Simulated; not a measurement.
Method: frozen-core SC-NEVPT2@CASSCF(6e,6o)/aug-cc-pVTZ // PBE0-D3(BJ)/def2-TZVPD.

Input:
```yaml
crystal:
  periodic: [false, false, false]
  atoms:
    - { symbol: C, position_ang: [2.505511, 1.376409, -0.307601] }
    - { symbol: C, position_ang: [1.500045, 0.567839, -0.394818] }
    - { symbol: B, position_ang: [0.382447, -0.272423, -0.455568] }
    - { symbol: Si, position_ang: [-1.501469, -0.595925, -0.174571] }
    - { symbol: H, position_ang: [3.486735, 1.07142, -0.690274] }
    - { symbol: H, position_ang: [-2.218275, -0.353422, -1.472747] }
    - { symbol: H, position_ang: [-2.290033, 0.211086, 0.837427] }
    - { symbol: H, position_ang: [-1.864969, -2.004986, 0.206461] }
basis:
  gaussian: { orbitals: aug-cc-pVTZ }
correlation:
  method: sc_nevpt2
  active_space: { window: { electrons: 6, orbitals: 6 } }
total_charge: -1
```

Output:

```
Functional definition: HF
1603 factors; integrals over basis functions are off by at most 1.1e-3 eV
mean field evaluation 1: about -10652.4743 eV, gradient 2.5e1 eV
mean field evaluation 2: about -10652.6111 eV, gradient 2.5e1 eV
mean field evaluation 4: about -10655.4775 eV, gradient 5.0e0 eV
mean field evaluation 8: about -10655.6308 eV, gradient 6.9e-1 eV
mean field evaluation 16: about -10655.6363 eV, gradient 3.0e-6 eV
mean field -10655.63626886 eV, -391.5874102309 hartree, gradient 3.0e-6 eV, S^2 0.000000; 0 other end points of the search recorded, 0 dependent functions left out; unrestricted orbitals would lower it
reference -10655.63626886 eV, -391.5874102309 hartree; 18, 18 occupied and 262, 262 virtual orbitals, 1603 factors
state -10657.50725893 eV, -391.6561678476 hartree
state -10657.50725893 eV, -391.6561678476 hartree; corrected -10670.45832413 eV, -392.1321107152 hartree
Total energy: -10670.45832413 eV, -392.1321107152 hartree
```
